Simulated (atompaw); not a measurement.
# Cutoff test, indium (In), PAW (atompaw)

atompaw 4.2.0.5 input, output lines left out:

```
In 49
GGA-PBESOL scalarrelativistic loggrid 1500 logderivrange -4 5 226
5 5 4 0 0 0
5 0 1
5 1 0
0 0 0
c
c
c
c
v
c
c
c
v
c
c
1
2.70 2.15 2.60 1.45
y
-0.1
n
y
1.9
n
modrrkj vanderbiltortho sinc
bessel
2.70
2.70
2.70
2.70
```

The pseudo-atom Hamiltonian at the reference potential is diagonalised in spherical Bessel functions j_l(qr) that vanish at 20 bohr, with q² up to the cutoff. All-electron valence levels (Ry): 5s -1.7408, 5p -1.1863.

**Question.** How do the lowest levels (Ry) of each channel move with the cutoff, and are there ghosts?

**Answer.**

| cutoff (Ry) | s #1 | p #1 | p #2 | d #1 | f #1 | Σ f·Δε (mRy) |
| --- | --- | --- | --- | --- | --- | --- |
| 8 | -1.7407 | -1.1862 | -0.4628 | -0.6670 | -0.2944 | 0.1 |
| 10 | -1.7407 | -1.1863 | -0.4629 | -0.6671 | -0.2944 | 0.1 |
| 400 | -1.7408 | -1.1863 | -0.4629 | -0.6671 | -0.2944 | 0.0 |

Result: no extra level below or beside the all-electron valence levels (s, p, d, f tested); 10 mRy is reached at 6 Ry and 1 mRy at 6 Ry.

The atompaw run behind this took 1.3 s of wall time on one thread (processor not recorded).
